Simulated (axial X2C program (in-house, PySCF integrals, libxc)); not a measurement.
**TaAt along the bond: PBE0, with spin–orbit coupling**

Calculated with an in-house all-electron X2C program for linear molecules (integrals from PySCF). Two-component (2c) means X2C with spin–orbit coupling and atomic mean-field two-electron Coulomb and Gaunt terms. Basis: At dyall-cv3z [12s14p10d5f1g], Ta dyall-cv3z [13s14p9d7f4g] (cores contracted in-house); Gaussian nuclei, density fitting, unrestricted open shells. Masses: At 209.987 u, Ta 180.948 u.

State: Ω = 1 (⟨Sz⟩ = 1.96, ⟨Lz⟩ = -0.96 at PBE0). Dipoles are positive if Ta is the positive end.

| R (Å) | μ (D) | HOMO (eV) | LUMO (eV) |
| --- | --- | --- | --- |
| 2.382 | 1.299 | -4.43 | -2.12 |
| 2.492 | 1.564 | -4.53 | -2.24 |
| 2.574 | 1.784 | -4.61 | -2.34 |
| 2.656 | 2.022 | -4.69 | -2.44 |
| 2.738 | 2.275 | -4.78 | -2.54 |
| 2.834 | 2.584 | -4.89 | -2.66 |
| 2.930 | 2.905 | -4.99 | -2.78 |
| 3.053 | 3.326 | -5.13 | -2.92 |
| 3.204 | 3.837 | -5.28 | -3.08 |
| 3.422 | 4.539 | -5.48 | -3.29 |
| 3.724 | 5.286 | -5.66 | -3.51 |
| 4.107 | 6.166 | -5.53 | -3.88 |

**Question.** The minimum lies at 2.726 Å. What is the dipole moment there, and its slope?

**Answer.** At PBE0, 2c, with the sign and origin stated: μ = 2.24 D, dμ/dR = 3.13 D/Å.

One determinant describes the state; a PBE0 search over occupations chose it and may have missed a lower one. Density functionals use the spin component along the axis (collinear). PBE0 can misorder states that lie within some tenths of an eV, so this need not be the ground state of the molecule. The nearest other 2c determinant of the search, Ω = 2, lies 0.16 eV up at the distance of the search. Without a current term, density functionals place determinants with orbital angular momentum somewhat too high. With several unpaired electrons one determinant need not be a pure state. Open-shell Ω = 0 determinants with evenly filled partner blocks cannot be reached by this program, so the Ω shown need not be the lowest component.

Time and hardware: the run behind this (2 atoms in its input) needed 38 s of wall time on 2 threads of Arm Neoverse V1. The host was shared, so the time is rough.
